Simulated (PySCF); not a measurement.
C2H7N2, charge -1, multiplicity 1.

```xyz
11

N      1.8970    -0.2903    -0.5189
C      0.7414    -0.2000     0.2808
C     -0.6302     0.0804    -0.4198
N     -1.7388     0.1448     0.5627
H      2.0725     0.6432    -0.9311
H      0.7341     0.6063     1.1275
H      0.5931    -1.1605     0.8444
H     -0.8210    -0.7335    -1.1509
H     -0.5070     1.0250    -1.0037
H     -1.3523     0.5999     1.4063
H     -2.4938     0.7560     0.2360
```
Charge -1, spin multiplicity 1.

The structure is a stationary point at PBE-D3(BJ)/def2-SVPD. The spin state was assumed, not searched. The isomer is the one that the SMILES or the coordinates give; other isomers of the formula were not compared. Other conformers were not sampled.

Computed with B3LYP/pcSseg-1 (PySCF). Non-relativistic, no solvent.

Computed absolute GIAO shielding of each atom: isotropic value and principal components (ppm):
| atom | σ(iso) | σ11 | σ22 | σ33 | span |
|---|---|---|---|---|---|
| N1 | 175.4 | 138.0 | 159.8 | 228.3 | 90.3 |
| C2 | 93.4 | 37.9 | 93.2 | 149.1 | 111.3 |
| C3 | 106.5 | 83.2 | 97.3 | 139.0 | 55.8 |
| N4 | 232.7 | 195.6 | 240.1 | 262.4 | 66.7 |
| H5 | 33.8 | 28.5 | 34.7 | 38.1 | 9.5 |
| H6 | 26.0 | 19.7 | 26.5 | 31.7 | 12.1 |
| H7 | 27.2 | 23.6 | 28.5 | 29.5 | 5.9 |
| H8 | 29.3 | 26.1 | 30.6 | 31.2 | 5.1 |
| H9 | 29.8 | 25.8 | 30.4 | 33.2 | 7.4 |
| H10 | 30.3 | 22.8 | 30.2 | 37.8 | 15.0 |
| H11 | 31.9 | 24.6 | 29.8 | 41.3 | 16.7 |
